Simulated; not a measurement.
Candidate structures and what became of them. [ZrOF]+. Multiplicity 1 throughout.

Calculation: PBE-D3(BJ)/def2-TZVP with def2 ECPs, restricted.

```
      start                                                                                                 first stationary point         final structure  point group  ΔE (kcal/mol)
-  --------  ---------------------------------------------------------------------------------------------------------------------  ----------------------  -----------  -------------
A    linear  saddle of order 2 (C∞v; linear; against the end: F–Zr 1.99 against 1.87 Å; sorted bond angles differing by up to 75°)  same bonds, bent, 105°           Cs            0.0
B  bent 120                                                                                                                minimum  same bonds, bent, 105°           Cs            0.0
C  bent 150                                                                                                                minimum  same bonds, bent, 105°           Cs            0.0
D   bent 90                                                                                                                minimum  same bonds, bent, 105°           Cs            0.0
```

A symmetric start tends to keep its symmetry and may stop on a saddle point; such points were followed down their imaginary modes. ΔE is the electronic energy of the final structure above the lowest one found. Bonds are judged by distance (1.2 times the sum of covalent radii, 1.32 for bridging hydrogen, 1.5 where pieces are held stiffly; atoms across a flat four-ring of two O, N, S or halogen bridges, and doubly bridged s-block atoms, are not joined). These are local relaxations, not a global search.
